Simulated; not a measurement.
Reactions of CH9HfN3, SMILES `[CH3][Hf]([NH2])([NH2])[NH2]`.

Isolated molecules relaxed with PBE0-D4/def2-TZVP; ΔE leaves out vibrations. CCSD(T)/CBS adds triple-zeta CCSD(T) − MP2 to the extrapolated MP2 energy (def2 sets, frozen cores). This one scheme is used for every species. DFT in def2-TZVPP. B3LYP here is the variant with VWN-RPA as its local correlation; programs differ in this. def2 core potentials past Kr. For Hf, Mg, Sn outer-core shells are correlated without core-valence functions, which leaves a few kJ/mol of doubt a bond. One conformer a species, not always the lowest.

```tsv
reaction	B3LYP-D4 (kJ/mol)	MP2/CBS(def2) (kJ/mol)	B2PLYP (kJ/mol)	CCSD/CBS(def2) (kJ/mol)
`[CH3][Hf]([NH2])([NH2])[NH2]` + H–F → `[NH2][Hf]([NH2])([NH2])[F]` + CH₄	-245	-229	-247	-232
`[CH3][Hf]([NH2])([NH2])[NH2]` + `N[CH]([SiH3])[SnH3]` → `[NH2][Hf]([NH2])([NH2])[NH2]` + `C[CH]([SiH3])[SnH3]`	-148	-161	-152	-155
`[CH3][Hf]([NH2])([NH2])[NH2]` + silanol → `[CH3][Hf]([NH2])([NH2])[O][SiH3]` + NH₃	-105	-102	-105	-103
`[CH3][Hf]([NH2])([NH2])[NH2]` + H₂O → `[NH2][Hf]([NH2])([NH2])[OH]` + CH₄	-186	-180	-188	-179
`[CH3][Hf]([NH2])([NH2])[NH2]` + NH₃ → `[NH2][Hf]([NH2])([NH2])[NH2]` + CH₄	-112	-110	-112	-108
`[CH3][Hf]([NH2])([NH2])[NH2]` + HCl → `[NH2][Hf]([NH2])([NH2])[Cl]` + CH₄	-233	-233	-235	-228
`[CH3][Hf]([NH2])([NH2])[NH2]` + `[SiH3][O][Mg][N]([SiH3])[SiH3]` → `[CH3][Hf]([NH2])([NH2])[O][SiH3]` + `[NH2][Mg][N]([SiH3])[SiH3]`	-7	2	-6	2
```

Q: Give the CCSD(T)/CBS values in the same order. (An estimate is asked.)

A: The calculation gave: -230, -155, -102, -178, -108, -227, 1 kJ/mol.

Largest T1 diagnostic: 0.015, for `[NH2][Hf]([NH2])([NH2])[F]`.

Wall-clock times of runs on species here (2 to 16 atoms): PBE0-D4/def2-TZVPP single point (16 runs), 0.15 to 23 s each on 2 to 4 threads, plus one NVIDIA H100 GPU for 3 of the runs; PBE0-D4/def2-TZVP vibrational analysis (15 runs), 0.8 s to 4.4 min each on 2 to 4 threads, plus one NVIDIA H100 GPU for 4 of the runs. They ran on various AMD EPYC and Arm Neoverse processors (where recorded). Some hosts and some GPUs were shared with other jobs. The program was a development build.
